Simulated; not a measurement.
CH6AlNO2Si, relaxed with RKS PBE-D4/def2-SVP from a rough embedded geometry. The force threshold is 0.03 eV/Å; the program also tests the step.

The species carries charge 0 and has multiplicity 1. The bonds changed during the relaxation, so this is another structure than the one it started from.

Start:

```xyz
12

N    -0.941    0.928    1.814
Si   -1.320   -0.227    0.460
C    -0.389    0.258   -1.085
O    -1.086    0.819   -1.978
Al    1.503   -0.093   -1.245
O     2.394   -0.948    0.139
H     0.115    0.826    1.915
H    -1.145    1.838    1.445
H    -0.952   -1.629    0.869
H    -2.775   -0.177    0.240
H     2.302    0.315   -2.532
H     2.294   -1.910   -0.043
```

```csv
step,energy (eV),largest force (eV/Å),largest move (Å)
1,-21168.6369,2.397,0.000
2,-21169.0481,1.201,0.160
3,-21169.2097,1.714,0.194
4,-21169.2645,1.316,0.096
5,-21169.3470,0.904,0.192
6,-21169.3740,1.184,0.195
7,-21169.4521,0.179,0.200
8,-21169.4722,0.445,0.195
9,-21169.4873,0.270,0.194
10,-21169.5165,0.703,0.190
11,-21169.5799,0.694,0.194
13,-21169.9784,1.156,0.195
15,-21170.2419,0.788,0.193
17,-21170.3227,0.811,0.195
19 (rejected),-21170.3393,0.442,0.200
21,-21170.3578,0.117,0.094
23,-21170.3620,0.241,0.074
25,-21170.3656,0.579,0.087
27 (rejected),-21170.3676,0.386,0.173
29,-21170.3861,0.150,0.100
31,-21170.4032,0.244,0.200
33 (rejected),-21170.4003,0.701,0.060
35,-21170.4097,0.041,0.017
36,-21170.4100,0.025,0.009
```

End:

```xyz
12

N    -0.052    0.654    0.954
Si   -1.693   -0.003    0.304
C    -0.687   -0.302   -1.514
O    -1.096   -0.614   -2.594
Al    1.136    0.164   -0.601
O     2.037   -1.155    0.093
H     0.266    0.181    1.812
H    -0.072    1.662    1.165
H    -1.738   -1.356    0.976
H    -2.747    0.863    0.980
H     1.847    1.464   -1.226
H     2.798   -1.558   -0.349
```

Hardware: 4 threads of an Arm Neoverse V2 on a shared host. Wall time 55 s, peak host memory 0.19 GiB.
